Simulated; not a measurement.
Species: Fm50+. Configuration: [Kr] 4d10 4f3 7p1 (not the ground configuration). All-electron calculation, Dirac Kohn-Sham, PBEsol, spin-unpolarised, spherical densities, point nucleus; open shells are shared between the two j in proportion to 2j + 1. Program: a radial shooting solver on a logarithmic mesh with Libxc functionals.

Normalised radial functions P(r) = r R(r) (large component), r in bohr:

| r | 4d3/2 | 4f5/2 |
|---|---|---|
| 0.0005009 | 0.0001 | 0.0000 |
| 0.0005785 | 0.0001 | 0.0000 |
| 0.0006627 | 0.0001 | 0.0000 |
| 0.0007654 | 0.0002 | 0.0000 |
| 0.0008769 | 0.0002 | 0.0000 |
| 0.001013 | 0.0003 | 0.0000 |
| 0.00116 | 0.0004 | 0.0000 |
| 0.00134 | 0.0005 | 0.0000 |
| 0.001535 | 0.0007 | 0.0000 |
| 0.001773 | 0.0010 | 0.0000 |
| 0.002031 | 0.0013 | 0.0000 |
| 0.002346 | 0.0018 | 0.0000 |
| 0.002688 | 0.0025 | 0.0000 |
| 0.003104 | 0.0034 | 0.0000 |
| 0.003556 | 0.0046 | 0.0000 |
| 0.004107 | 0.0064 | 0.0000 |
| 0.004705 | 0.0087 | 0.0001 |
| 0.005434 | 0.0121 | 0.0001 |
| 0.006225 | 0.0166 | 0.0002 |
| 0.00719 | 0.0231 | 0.0003 |
| 0.008237 | 0.0316 | 0.0005 |
| 0.009513 | 0.0439 | 0.0008 |
| 0.01099 | 0.0610 | 0.0013 |
| 0.01259 | 0.0828 | 0.0020 |
| 0.01454 | 0.1140 | 0.0033 |
| 0.01665 | 0.1532 | 0.0053 |
| 0.01923 | 0.2078 | 0.0085 |
| 0.02204 | 0.2745 | 0.0134 |
| 0.02545 | 0.3641 | 0.0214 |
| 0.02916 | 0.4687 | 0.0330 |
| 0.03367 | 0.6015 | 0.0518 |
| 0.03858 | 0.7461 | 0.0783 |
| 0.04455 | 0.9133 | 0.1195 |
| 0.05104 | 1.0734 | 0.1756 |
| 0.05895 | 1.2258 | 0.2591 |
| 0.06753 | 1.3283 | 0.3667 |
| 0.07799 | 1.3592 | 0.5172 |
| 0.08936 | 1.2812 | 0.6976 |
| 0.1032 | 1.0539 | 0.9290 |
| 0.1182 | 0.6879 | 1.1790 |
| 0.1365 | 0.1515 | 1.4603 |
| 0.1564 | -0.4517 | 1.7161 |
| 0.1807 | -1.1095 | 1.9401 |
| 0.2086 | -1.6770 | 2.0747 |
| 0.239 | -2.0307 | 2.0868 |
| 0.2761 | -2.1427 | 1.9599 |
| 0.3163 | -1.9941 | 1.7165 |
| 0.3653 | -1.6286 | 1.3655 |
| 0.4185 | -1.1881 | 1.0000 |
| 0.4833 | -0.7380 | 0.6400 |
| 0.5537 | -0.4058 | 0.3702 |
| 0.6395 | -0.1805 | 0.1776 |
| 0.7326 | -0.0693 | 0.0748 |
| 0.8461 | -0.0200 | 0.0244 |
| 0.9694 | -0.0048 | 0.0067 |
| 1.119 | -0.0008 | 0.0013 |
| 1.283 | -0.0001 | 0.0002 |
| 1.481 | 0.0000 | 0.0000 |
| 1.697 | 0.0000 | 0.0000 |
| 1.96 | 0.0000 | 0.0000 |
| 2.245 | 0.0000 | 0.0000 |
| 2.593 | 0.0000 | 0.0000 |
| 2.971 | 0.0000 | 0.0000 |
| 3.431 | 0.0000 | 0.0000 |

4d3/2: eigenvalue -3170.9 eV, 1 radial node at r = 0.141 bohr, <r> = 0.282 bohr, 90 % of the charge inside 0.412 bohr. 4f5/2: eigenvalue -2745.1 eV, 0 radial nodes, <r> = 0.263 bohr, 90 % of the charge inside 0.392 bohr.

Timing: the run behind this took 0.18 s on one thread (processor not recorded).
